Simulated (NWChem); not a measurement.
Species: GaNH₃F₃; SMILES of its parts N.[F][Ga]([F])[F]

```xyz
8

Ga     0.0000     0.0000     0.1963
F      1.2222     1.2222     0.5017
F      0.4474    -1.6696     0.5017
F     -1.6696     0.4474     0.5017
N      0.0000     0.0000    -1.8571
H     -0.9256     0.2480    -2.2106
H      0.2480    -0.9256    -2.2106
H      0.6776     0.6776    -2.2106
```
Atoms are numbered in this order, from 1.

Results from NWChem. The geometry was optimised at PBE0/def2-SVP. B3LYP is NWChem's, with the RPA form of VWN correlation. Total energies compare along this basis series because the functional is fixed.

| level | basis functions | energy (Ha) | highest occupied level (eV) | orbital gap (eV) | dipole (D) |
|---|---|---|---|---|---|
| B3LYP/def2-SVP | 103 | -2280.6329 | -9.57 | 8.85 | 6.50 |
| B3LYP/def2-SVPD | 151 | -2280.6758 | -10.25 | 8.81 | 6.49 |
| B3LYP/def2-TZVP | 190 | -2281.3324 | -10.04 | 8.88 | 6.46 |
| B3LYP/def2-TZVPP | 214 | -2281.3352 | -10.05 | 8.88 | 6.44 |
